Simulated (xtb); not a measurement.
xtb input:

```bash
xtb mol.xyz --gfn 2 --sp --chrg 0 --uhf 1
```
mol.xyz:
```
7

C      1.90141299    -0.05217636    -0.09442359
C      0.70093433    -0.25253804    -0.02282839
C     -0.65139252    -0.45644482     0.05670353
O     -1.55756717     0.56053748     0.05076025
H      2.94865388     0.11205656    -0.15633797
H     -1.10509655    -1.43199182     0.12996647
H     -1.08874878     1.40259078    -0.01641985
```

Question: What final total energy does it print?

Answer: -11.87639 Eh (GFN2-xTB).
